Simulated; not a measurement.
Reactions of `[SiH3]CBC=S`.

Gas-phase electronic energies from the program, PBE0-D4/def2-TZVP geometries. CCSD(T)/CBS is the MP2 limit (def2-TZVPP, def2-QZVPP) plus CCSD(T) − MP2 in def2-TZVPP, frozen cores. This one scheme is used for every species. DFT in def2-TZVPP. For As outer-core shells are correlated without core-valence functions, which leaves a few kJ/mol of doubt a bond. Scalar relativity is left out up to krypton. One conformer a species, not always the lowest. Close contacts that the SMILES don't draw, and that count in the energies: S···B 2.18 Å in `[SiH3][SiH2]BC=S`.

| reaction | PBE0-D4 (kJ/mol) | ωB97M-V (kJ/mol) |
| --- | --- | --- |
| `[SiH3]CBC=S` + CH₄ → `CBC=S` + `C[SiH3]` | 18 | 19 |
| `[SiH3]CBC=S` + `OC=S` → `S=COC=S` + `BC[SiH3]` | 61 | 59 |
| `[SiH3]CBC=S` + H–F → `FBC[SiH3]` + `C=S` | -113 | -127 |
| `[SiH3]CBC=S` + H₂O → `OBC[SiH3]` + `C=S` | -109 | -120 |
| `[SiH3]CBC=S` + CH₃NH₂ → `CNBC=S` + `C[SiH3]` | -122 | -127 |
| `[SiH3]CBC=S` + H₂ → `CBC=S` + SiH₄ | -10 | -9 |
| `[SiH3]CBC=S` + `[SiH3][SiH2]BS` → `[SiH3]CBS` + `[SiH3][SiH2]BC=S` | -13 | -7 |
| `[SiH3]CBC=S` + `[AlH2][O][SiH2][AlH2]` → `[AlH2][SiH2]BC[SiH3]` + `[AlH2][O]C=S` | 122 | 140 |
| `[SiH3]CBC=S` + `[AsH3]` → `[SiH3]CB[AsH2]` + `C=S` | 5 | 5 |
| `[SiH3]CBC=S` + H₂O → `OBC=S` + `C[SiH3]` | -107 | -118 |

**Question.** Give the CCSD(T)/CBS values in the same order. (Estimate.)

**Answer.** The program gave: 21, 63, -119, -113, -126, -7, -6, 146, -2, -112 kJ/mol.

Largest T1 diagnostic: 0.020, for `[SiH3][SiH2]BC=S`.

Wall-clock times of runs on species here (2 to 15 atoms): PBE0-D4/def2-TZVPP single point (25 runs), 0.05 to 5 s each; wB97M-V/def2-TZVPP single point (25 runs), 0.15 to 19 s each; MP2/def2-QZVPP single point (16 runs), 4.9 to 36 s each; CCSD(T)/def2-TZVPP single point (25 runs), 0.1 s to 17 min each. They ran on 2 to 4 threads of various AMD EPYC, Arm Neoverse and Intel Xeon processors (where recorded). Some hosts were shared, and the program was a development build.
